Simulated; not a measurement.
Task: All-electron calculation, scalar-relativistic Kohn-Sham, exchange-only LDA, spin-unpolarised, spherical densities, finite nucleus; Fermi nuclear charge, rms radius of each element as measured or else 0.836 A^(1/3) + 0.57 fm. Program: a radial shooting solver on a logarithmic mesh with Libxc functionals. Response by self-consistent Sternheimer equations with the Hartree and adiabatic exchange-only LDA kernel, the relativistic mass of each level held fixed and spin-orbit coupling left out. For heavy and open-shell atoms this level of theory can miss by tens of per cent. Estimate the static dipole polarisabilities of Fm3+ ([Rn] 5f11) and Pd3+ ([Kr] 4d7) and the C6 coefficients of the three pairs.

Result: alpha = 7.049 and 4.669 bohr^3; C6 = 49.59 (Fm3+-Fm3+), 32.65 (Fm3+-Pd3+), 21.54 (Pd3+-Pd3+) hartree bohr^6.

Time and hardware: of two timed runs behind this, the shorter took 0.45 s of wall time and the longer 0.9 s, on one thread (processor not recorded).
